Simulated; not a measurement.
Species: Rf2+. Configuration: [Rn] 5f14 7s2 (the NIST ground configuration).

Method: non-relativistic Kohn-Sham, exchange-only r2SCAN, spin-polarised, spherical densities, point nucleus; meta-GGA in the generalised Kohn-Sham scheme; relativity is left out, which matters for an element this heavy; computed with a radial shooting solver on a logarithmic mesh with Libxc functionals.

Energy parts (hartree):
part                   energy
total             -34334.4982
kinetic            34334.4982
electron-nucleus  -81415.3820
Hartree            13272.6814
exchange            -526.2957

Orbitals (lengths in bohr, moments of r in powers of bohr):
\begin{tabular}{lrrr}
orbital & occ. & eigenvalue (hartree) & <r^4> \\ \hline
1s & 2 & -4767.094 & 2.001e-07 \\
2s & 2 & -849.4250 & 0.00003068 \\
2p & 6 & -824.9652 & 0.00001889 \\
3s & 2 & -223.6690 & 0.0009491 \\
3p & 6 & -211.4007 & 0.0008135 \\
3d & 10 & -188.4957 & 0.0005063 \\
4s & 2 & -60.77505 & 0.01665 \\
4p & 6 & -54.83389 & 0.01671 \\
4d & 10 & -43.70849 & 0.01632 \\
4f & 14 & -28.15127 & 0.01413 \\
5s & 2 & -14.20849 & 0.2621 \\
5p & 6 & -11.71061 & 0.3043 \\
5d & 10 & -7.23807 & 0.4428 \\
5f & 14 & -1.80607 & 1.536 \\
6s & 2 & -2.52586 & 6.666 \\
6p & 6 & -1.80136 & 10.43 \\
6d & 0 & -0.74102 & 45.28 \\
7s & 2 & -0.60597 & 232.0 \\
7p & 0 & -0.44625 & 368.9 \\
\end{tabular}

The highest occupied level is 7s at -16.489 eV. The configuration is held as typed, so some empty levels lie below it. Summed over all electrons, <r^2> = 71.43 bohr^2, which gives a Langevin (diamagnetic) susceptibility term of -56.6 x 10^-6 cm^3/mol. Virial ratio -V/T = 2.00000. For comparison, the ionisation energy in NIST's Atomic Spectra Database is 23.84 eV (theoretical). In exact Kohn-Sham theory the highest level is minus the ionisation energy, but local and semilocal functionals leave it too shallow, through self-interaction and a potential that decays too fast; potentials with the right tail come closer.

The run behind this needed 0.38 s on one thread of Arm Neoverse N1. The host was shared with other jobs, which can slow a run.
